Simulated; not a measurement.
# Abstraction of Cl: C2H3ClSn + SbCl2 → C2H3Sn + SbCl3

Species: C2H3ClSn `C#[C][SnH2][Cl]`, singlet; SbCl2 `[Cl][Sb][Cl]`, doublet; C2H3Sn `C#[C][SnH2]`, doublet; SbCl3 (antimony trichloride) `[Cl][Sb]([Cl])[Cl]`, singlet. A radical takes Cl: the energy is the difference in strength between the Sn–Cl bond broken and the Sb–Cl bond made.

Shapes, held fixed at every level: PBE0-D4/def2-TZVP. Programs: an electronic-structure code. Electronic energies: no zero-point or thermal term.

```
                level                   kind  ΔE (kJ/mol)  less CCSD(T)/def2-TZVPP
          HF/def2-SVP           Hartree–Fock        +86.0                    +20.8
        HF/def2-TZVPP           Hartree–Fock        +81.3                    +16.1
     SPW92/def2-TZVPP                    LDA        +40.7                    -24.5
  BHLYP-D4/def2-TZVPP          global hybrid        +63.7                     -1.5
   PBE0-D4/def2-TZVPP          global hybrid        +54.1                    -11.1
r2SCAN0-D4/def2-TZVPP          global hybrid        +57.8                     -7.4
       MP2/def2-TZVPP    perturbation theory        +67.7                     +2.5
   CCSD(T)/def2-TZVPP  coupled cluster or CI        +65.2                      0.0
```

The highest level, CCSD(T)/def2-TZVPP, gives ΔE = +65.2 kJ/mol; the levels span +40.7 to +86.0. The column of differences is taken from that level and isn't an error. No measured value is set beside it here. Open shells run unrestricted unless RO is named. For atoms past krypton def2 sets carry core potentials with scalar relativity. Correlated rows may include outer-core shells of Sb, Sn, which these sets cover unevenly.

Time and hardware: 27 timed runs behind this (inputs of 3 to 7 atoms) needed 1.1 s to 2.2 min of wall time each (median 6 s), on 2 threads (processor not recorded), plus one NVIDIA H100 GPU for one of the runs. Of these: PBE0-D4/def2-TZVPP single point (4 runs, 3 to 7 atoms), 3.2 to 8.5 s each on 2 threads; PBE0-D4/def2-TZVP vibrational analysis (3 runs, 3 to 6 atoms), 44 to 84 s each on 2 threads. This isn't a like-for-like benchmark. Some GPUs were shared, so the times are rough. The program was a development build.
